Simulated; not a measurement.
The same ligand exchange along the group Mg, Zn, Cd.

Program: an electronic-structure code. Geometries: PBE0-D4/def2-TZVP. ΔE: electronic, gas phase. CCSD(T)/CBS is the MP2 limit (def2-TZVPP, def2-QZVPP) plus CCSD(T) − MP2 in def2-TZVPP, frozen cores. This one scheme is used for every species. DFT in def2-TZVPP. def2 core potentials past Kr. For Cd, Mg outer-core shells are correlated without core-valence functions, which leaves a few kJ/mol of doubt a bond. Scalar relativity is left out up to krypton. One conformer a species, not always the lowest.

| reaction | CCSD(T)/CBS(def2) (kJ/mol) |
| --- | --- |
| `[NH2][Mg][O][SiH3]` + NH₃ → `[NH2][Mg][NH2]` + `O[SiH3]` | 105 |
| `[NH2][Zn][O][SiH3]` + NH₃ → `[NH2][Zn][NH2]` + `O[SiH3]` | ? |
| `[NH2][Cd][O][SiH3]` + NH₃ → `[NH2][Cd][NH2]` + `O[SiH3]` | 43 |

Task: Fill in the missing values. (An estimate is asked.)

Result: The calculation gave: `[NH2][Zn][O][SiH3]` + NH₃ → `[NH2][Zn][NH2]` + `O[SiH3]`: +50.4 kJ/mol.

Largest T1 diagnostic: 0.015, for `[NH2][Zn][NH2]`.

Wall-clock times of runs on species here: PBE0-D4/def2-TZVP vibrational analysis (8 runs), 7.5 s to 2.3 min each. They ran on 2 to 4 threads of various AMD EPYC, Arm Neoverse and Intel Xeon processors (where recorded). Some shared hosts; development build.
